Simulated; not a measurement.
Program: an electronic-structure code.

Input file:

```yaml
crystal:
  periodic: [false, false, false]
  atoms:
    - { symbol: B, position_ang: [-0.063963, -0.644872, -0.109836] }
    - { symbol: O, position_ang: [-0.571186, -0.017368, 0.994219] }
    - { symbol: H, position_ang: [-1.410924, -0.398728, 1.289152] }
    - { symbol: C, position_ang: [1.289152, -0.145911, -0.717991] }
    - { symbol: H, position_ang: [2.003993, -0.977016, -0.796294] }
    - { symbol: H, position_ang: [1.131746, 0.20192, -1.749732] }
    - { symbol: H, position_ang: [1.756152, 0.663753, -0.146951] }
    - { symbol: H, position_ang: [-0.686061, -1.561344, -0.582422] }
    - { symbol: S, position_ang: [1.001683, 2.756502, 2.382081] }
    - { symbol: H, position_ang: [0.554971, 3.503923, 1.350523] }
    - { symbol: H, position_ang: [0.361337, 1.647342, 1.947149] }
basis:
  gaussian: { orbitals: "6-31G*" }
hamiltonian:
  xc: b3lyp
  dispersion: d4
neb:
  order_check: false
  images: 5
  f_tol: 0.03
  max_iterations: 8
  max_displacement: 0.02
  optimiser: cg
  final_atoms:
    - { symbol: B, position_ang: [0.00482193, 0.54363191, 0.05916671] }
    - { symbol: O, position_ang: [-0.01787071, -0.31225038, 1.68820022] }
    - { symbol: H, position_ang: [-0.81776952, -0.86640906, 1.69951903] }
    - { symbol: C, position_ang: [1.3895184, 0.10140021, -0.56795487] }
    - { symbol: H, position_ang: [1.47183298, -0.98910482, -0.6595148] }
    - { symbol: H, position_ang: [1.48136812, 0.51622852, -1.58016082] }
    - { symbol: H, position_ang: [2.25675783, 0.45272487, 0.00651413] }
    - { symbol: H, position_ang: [-1.02132374, 0.11050597, -0.39411855] }
    - { symbol: S, position_ang: [-0.23350184, 2.34191057, 0.58699537] }
    - { symbol: H, position_ang: [1.06559496, 2.68275818, 0.74734723] }
    - { symbol: H, position_ang: [-0.21252842, 0.44680503, 2.27390435] }
  initial_path: idpp
```

Run as:

```bash
$ dft run input.yaml --threads 1 --pin off --max-ram 2048MiB --backend cpu --events-out ev --progress --plain --runs-dir out
```

**Question.** What happens when this is run?

**Answer.** The program refused the input.

```
Error: YAML parse error: error: line 26 column 14: unknown variant `cg`, expected one of quadratic_models, fire, lbfgs
  --> <input>:26:14
   |
24 |   max_iterations: 8
25 |   max_displacement: 0.02
26 |   optimiser: cg
   |              ^ unknown variant `cg`, expected one of quadratic_models, fire, lbfgs
27 |   final_atoms:
28 |     - { symbol: B, position_ang: [0.00482193, 0.54363191, 0.05916671] }
```

A run of the B3LYP-D4/6-31G* path search behind this (11 atoms in its input) lasted 0.02 s of wall time on one thread of Arm Neoverse V2. The host was shared with other jobs. The program was a development build.
